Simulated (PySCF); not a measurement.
# Unknown compound

Molecular formula: C₆H₁₂O₂Si. Simulated spectra:

$^{1}$H NMR (400 MHz, computed): δ 4.51 (m, 1H), 4.42 (m, 1H), 4.40 (m, 1H), 4.08 (m, 1H), 3.94 (m, 1H), 3.42 (m, 1H), 2.67 (m, 1H), 2.10 (s, 3H), 1.14 (m, 1H), 0.60 (m, 1H).

$^{13}$C{$^{1}$H} NMR (computed): δ 211.6 (C), 72.4 (CH2), 70.5 (CH2), 44.2 (CH), 32.5 (CH3), 11.2 (CH2).

No relativistic terms, single conformer, no solvent model, one averaged value for each set of equivalent atoms. Shieldings: GIAO PBE0/pcSseg-1; coordinates at the GFN2-xTB level; PySCF.

Scale: TMS for $^{1}$H, $^{13}$C (reference shieldings calculated alike).

**Question.** Which candidate is it?
A. COC(=O)/C=C\[SiH](C)C
B. CC(=O)[C@@H]1COCC[SiH2]1
C. C[C@@H]1C[C@@](C)(C(=O)O)[SiH2]1
D. C=C(C)O[C@@H]1[SiH2][C@H]1OC

**Answer.** B. 

- Rings plus π bonds: 2 (1 ring in the answer).
- 6 carbon signals for 6 carbons: no two carbons are equivalent.
- Carbon types of the structure: 1 × C, 1 × CH, 3 × CH2, 1 × CH3, leaving 2 H on heteroatoms.
- δC 211.6: ketone carbonyl carbon; the double bond to the heteroatom, with no lone-pair donor beside it, deshields it most.
- δC 72.4, 70.5: sp3 CH2 bonded to O; pulled downfield by the heteroatom.
- δC 44.2: sp3 CH bonded to Si, α to a carbonyl; the adjacent C=O deshields it moderately.
- δC 11.2: sp3 CH2 bonded to Si; an electropositive neighbour leaves it electron-rich and shielded.
- δH 2.10: hydrogen on a methyl carbon α to a carbonyl; α to C=O.

The others: COC(=O)/C=C\[SiH](C)C would give 5 carbon signals, not 6; C[C@@H]1C[C@@](C)(C(=O)O)[SiH2]1 would give 7 signals for carbon-bound and other non-exchanging H, not 10; C=C(C)O[C@@H]1[SiH2][C@H]1OC would give 8 signals for carbon-bound and other non-exchanging H, not 10.

Shifts are as computed. Against solution values, carbons near 30 ppm lie about +3 ppm off and those near 130 ppm about +5 ppm. Of 1211 compounds with measured shifts, 218 miss one by over three times the rms of a fit or turn the order of signals round; such compounds aren't used in these exercises. Multiplicities follow the n + 1 count of equivalent neighbours, as no J values were calculated; m marks all less simple cases, F and P coupling included.

Time and hardware: 4 timed runs behind this (PBE0/pcSseg-1 NMR shielding; inputs of 21 atoms) took 55 s to 2.5 min of wall time each, on one thread of Arm Neoverse V1 or Intel Xeon at 2.5 GHz. The hosts were shared with other jobs, which can slow a run.
